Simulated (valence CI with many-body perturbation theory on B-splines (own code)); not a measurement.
Lr LXV in brief

Level of theory: configuration interaction combined with many-body perturbation theory (CI+MBPT): three valence electrons over a frozen Dirac-Fock core [Kr], radial functions for each j: 9 s, 9 p, 10 d, 8 f, 5 g, 3 h, 1 i, with the one-electron correlation potential Σ1, the two-electron term Σ2, the three-electron term Σ3, Breit, model QED; selected CI, second order for the rest (own B-spline code, finite nucleus).

No measured spectrum was set against this ion. As an estimate, large intervals hold to a few tenths of a per cent, small ones and those within an open d or f shell to about a per cent. The list stops below the first excitations out of the core. Only levels of the ground parity were solved; by the run's estimate the other parity begins above the list, which can be wrong where configurations are misplaced.

Levels are named by their leading jj configuration (3d3/2^4 stands for four electrons in 3d with j = 3/2), which in mixed levels can hold well under half, so a name can repeat and another be missing.

Rates and lifetimes use the calculated energies. Strong lines usually hold to 10 to 20 %, long lifetimes can be off by a factor of two.

(1) What is the ground level?

(2) What is the ionisation energy?

(3) How well does LS coupling describe the low levels?

Answers

(1) (4d3/2^3) J=3/2, composition 43 % 4d³ ²D + 38 % 4d³ ⁴F + 13 % 4d³ ²P, g = 0.760.

(2) 4449.5 eV; NIST lists 4448 ± 24 eV (theoretical).

(3) Among the lowest 15 levels the leading LS term, summed over configurations, holds 57 % on average. For single configurations the figures are 57 % in LS and 100 % in jj coupling. Terms mix most in the J = 3/2 level at 830140 cm⁻¹, where the leading one holds 38 %.

The calculation behind this took 47 s on one thread of Arm Neoverse V2. The host was shared with other jobs.
